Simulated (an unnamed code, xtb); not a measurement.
**Two isomers of C4H11NSi**

Structure a is `C=C[Si@@H](C)CN`, a singlet and structure b is `C=CC[Si@@H](C)N`, a singlet. Both are isolated molecules in the gas phase, relaxed with PBE-D3(BJ)/def2-SVP, each in the lowest conformer that the search found.

Runs give these differences E(b) − E(a): GFN2-xTB −30.4 kcal/mol; HF/STO-3G −15.5 kcal/mol (at GFN2-xTB geometries); r2SCAN-D4/def2-SVP −24.3 kcal/mol (at GFN2-xTB geometries).

Problem. Estimate E(b) − E(a) at the level CCSD(T)/def2-SVP + ΔMP2/def2-TZVPP.

Solution. Calculated at CCSD(T)/def2-SVP + ΔMP2/def2-TZVPP: E(b) − E(a) = −26.5 kcal/mol, so structure b lies lower.

Level by level:

```
                             level             geometry  E(b) − E(a) (kcal/mol)  departure from the last row (kcal/mol)  job, with rough time for the two
                          GFN2-xTB             GFN2-xTB                     −30.4                                    −3.9                      optimisation
                         HF/STO-3G             GFN2-xTB                     −15.5                                   +11.1              single point, 0.42 s
                r2SCAN-D4/def2-SVP             GFN2-xTB                     −24.3                                    +2.3               single point, 3.6 s
               PBE-D3(BJ)/def2-SVP  PBE-D3(BJ)/def2-SVP                     −22.4                                    +4.1                optimisation, 31 s
                       HF/def2-SVP  PBE-D3(BJ)/def2-SVP                     −26.3                                    +0.2           part of the CCSD(T) run
                      MP2/def2-SVP  PBE-D3(BJ)/def2-SVP                     −25.9                                    +0.6           part of the CCSD(T) run
                  CCSD(T)/def2-SVP  PBE-D3(BJ)/def2-SVP                     −24.2                                    +2.4                      single point
CCSD(T)/def2-SVP + ΔMP2/def2-TZVPP  PBE-D3(BJ)/def2-SVP                     −26.5                                                        single point, 46 s
```

As drawn, b has 1 C–C, 1 N–Si in place of 1 C–Si, 1 C–N.

The levels shown agree on the order. The largest departure from CCSD(T)/def2-SVP + ΔMP2/def2-TZVPP is that of HF/STO-3G, 11.1 kcal/mol. The last row adds to CCSD(T) the change of the MP2 difference between the two basis sets, here −2.4 kcal/mol.

With thermal terms from frequencies at re-optimised GFN2-xTB minima (ideal gas, soft modes damped towards free rotors, one conformer each, 298.15 K, 1 atm): on the last row, ΔE + ΔZPE = −26.8, ΔH = −26.8, ΔG = −26.7 kcal/mol.

The correlated steps freeze 10 core orbitals. Run with the unnamed code, xtb 6.7.1; the last row on 2 threads of Intel(R) Xeon(R) 6975P-C (Granite Rapids) on a shared host.
